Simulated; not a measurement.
`CC(=O)F` + `O[Si](F)(Cl)Cl` → `CC(=O)O[Si](F)(Cl)Cl` + H–F at 400 K and 1 bar (substitution at a C–F bond).

Gas-phase electronic energies from the program, PBE0-D4/def2-TZVP geometries. CCSD(T)/CBS is the MP2 limit (def2-TZVPP, def2-QZVPP) plus CCSD(T) − MP2 in def2-TZVPP, frozen cores. This one scheme is used for every species. One conformer a species, not always the lowest.

```csv
species,CCSD(T)/CBS energy (Eh),H − E (kJ/mol),S (J/(mol·K))
`CC(=O)F`,-252.88233,149.8,302.2
`O[Si](F)(Cl)Cl`,-1384.43664,84.5,369.3
`CC(=O)O[Si](F)(Cl)Cl`,-1536.92493,198.3,461.8
H–F,-100.39570,36.5,182.2
```

H − E and S are ideal-gas, rigid-rotor, harmonic terms from PBE0-D4/def2-TZVP, for one conformer and one mirror image of each species. 1 Eh = 2625.50 kJ/mol, R = 8.31446 J/(mol·K).

Question: By hand: ΔE, ΔH, ΔS and ΔG.

Answer: ΔE = (-1536.92493) + (-100.39570) − (-252.88233) − (-1384.43664) = -0.00166 Eh = -4.4 kJ/mol. Δ(H − E) = 198.3 + 36.5 − 149.8 − 84.5 = 0.5, so ΔH = -3.9 kJ/mol. ΔS = 461.8 + 182.2 − 302.2 − 369.3 = -27.5 J/(mol·K). ΔG = -3.9 − 400 × (-27.5)/1000 = 7.1 kJ/mol.

Question: By hand: the equilibrium constant, and the temperature at which ΔG would vanish if ΔH and ΔS stayed fixed.

Answer: log₁₀ K = −ΔG/(RT ln 10) = -0.9. ΔG = 0 at ΔH/ΔS = 142 K, though so small a ΔH makes that figure unsure.

TΔS isn't small against ΔH here. A doubt of 5 kJ/mol in ΔE shifts log₁₀ K by 0.7 here. Other conformers and mirror images would add mixing entropy, several J/(mol·K) or more a flexible species. Modes under 60 cm⁻¹, often nearly free rotors, make the harmonic entropy too high. These are equilibria of isolated gas molecules and say nothing of rates. Largest T1 diagnostic: 0.014 (customary marks: 0.02 for closed shells, 0.045 for open ones).

Wall times of runs on species here (2 to 11 atoms): CCSD(T)/def2-QZVPP single point, 0.75 s on 2 threads; PBE0-D4/def2-TZVP vibrational analysis (4 runs), 1.2 s to 2.8 min each on 2 to 4 threads, plus one NVIDIA H100 GPU for one of the runs. The processor was Intel Xeon Platinum 8259CL (where recorded). Some hosts and some GPUs were shared, and the program was a development build.
